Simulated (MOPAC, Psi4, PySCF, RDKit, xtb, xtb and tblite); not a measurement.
Two geometries of SMILES COC(=O)CC[SiH3], relaxed at GFN2-xTB with one dihedral held; other torsions can differ between them too.

Structure A

```
17

C      2.8553     0.6979    -0.6391
O      1.8474    -0.2964    -0.7827
C      0.6452     0.0041    -0.2913
O      0.3972     1.0496     0.2574
C     -0.3627    -1.0834    -0.5273
C     -1.5329    -0.9454     0.4354
Si    -2.2097     0.8417     0.5427
H      3.7502     0.2914    -1.1029
H      2.5499     1.6211    -1.1354
H      3.0316     0.9081     0.4175
H      0.1344    -2.0537    -0.4586
H     -0.7121    -0.9660    -1.5578
H     -1.2146    -1.2672     1.4276
H     -2.3208    -1.6304     0.1244
H     -1.7138     1.5716     1.7003
H     -3.6630     0.6710     0.7344
H     -2.0425     1.5337    -0.7338
```

Structure B

```
17

C      2.9583     0.5841    -0.4547
O      1.8728    -0.2723    -0.7704
C      0.6805     0.0543    -0.2541
O      0.5033     1.0392     0.4141
C     -0.3845    -0.9493    -0.6122
C      0.1130    -2.1036    -1.4716
Si     1.6374    -2.9879    -0.7381
H      3.8335     0.1587    -0.9387
H      2.7638     1.5922    -0.8267
H      3.1033     0.6311     0.6264
H     -1.1946    -0.4019    -1.1042
H     -0.7894    -1.3233     0.3324
H      0.3571    -1.7269    -2.4652
H     -0.7101    -2.8068    -1.6012
H      2.8545    -2.6758    -1.4832
H      1.3972    -4.4335    -0.8436
H      1.7830    -2.6708     0.6837
```

Problem. Which is lower in energy at the level B3LYP-D3(BJ)/def2-SVP // GFN2-xTB run with Psi4, and by how much?

Solution. A is lower, by 3.94 kJ/mol (dihedral O2–C3–C5–C6: 160° in A, 0° in B).

E(B) − E(A) in kJ/mol at the other levels, on the same two geometries: GFN2-xTB (xtb and tblite) 5.59; MMFF94 // GFN2-xTB (RDKit) -9.37; B3LYP/def2-SVP // GFN2-xTB (Psi4) 6.60; PBE/def2-SVP // GFN2-xTB (Psi4) 7.03; PBE-D3(BJ)/def2-SVP // GFN2-xTB (Psi4) 5.33; UFF // GFN2-xTB (RDKit) -22.70; PM7, restricted, heats of formation // GFN2-xTB (MOPAC) -0.98; PM6, restricted, heats of formation // GFN2-xTB (MOPAC) 2.22; GFN1-xTB // GFN2-xTB (xtb) 23.74; restricted B3LYP/6-31G*, spherical d, density fitting // GFN2-xTB (PySCF) 8.05; restricted MP2 (frozen core)/6-31G*, spherical d // GFN2-xTB (PySCF) 4.38; restricted Hartree-Fock/3-21G // GFN2-xTB (PySCF) 4.57.
